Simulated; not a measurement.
`FB1NC1F`, charge 0, multiplicity 1.

Task: Give a relaxed structure at PBE0-D4/def2-TZVP. (An estimate is asked.)

Result: The calculation gave: 
```xyz
7

F    -0.1134   -1.7645    1.4414
B    -0.0096   -0.7404    0.6311
N     0.7894   -0.1356   -0.2807
C    -0.4716    0.5405   -0.0791
F    -1.3419    0.4823   -1.1470
H     1.5976    0.0515   -0.8497
H    -0.4504    1.5662    0.2841
```

Wall time of a run on this molecule: PBE0-D4/def2-TZVP vibrational analysis, 89 s. It ran on 2 threads of Arm Neoverse V1. Shared host; development build.
